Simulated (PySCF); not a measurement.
Ligands exchanged one at a time, Sn Cl-OCH3. Gas-phase values, no solvent. One relaxed conformer stands for each flexible species; it need not be the lowest. Strings in code marks are SMILES.

The four lowest singlet excitations (Tamm–Dancoff). These are PySCF 2.14.0 with TPSSh-D3(BJ)/def2-TZVP // PBE0-D3(BJ)/def2-SVP values and carry that method's errors. Excitations are Tamm–Dancoff values on a coarser integration grid. The basis has no diffuse functions, so Rydberg states are missing or too high.

```
state  energy (eV)  wavelength (nm)  oscillator strength
-----  -----------  ---------------  -------------------
S1            4.34              286                0.010
S2            4.34              286                0.010
S3            4.49              276                0.017
S4            5.28              235                0.114
```

Say which member gives these states.
A. `C[O][Sn]([Cl])([Cl])[Cl]`
B. `C[O][Sn]([Cl])([O]C)[O]C`
C. `C[O][Sn]([O]C)([O]C)[O]C`
D. `C[O][Sn]([Cl])([Cl])[O]C` (C–O–Sn–Cl torsion 65°, Cl–Sn–O–C torsion -168°)

B, `C[O][Sn]([Cl])([O]C)[O]C`
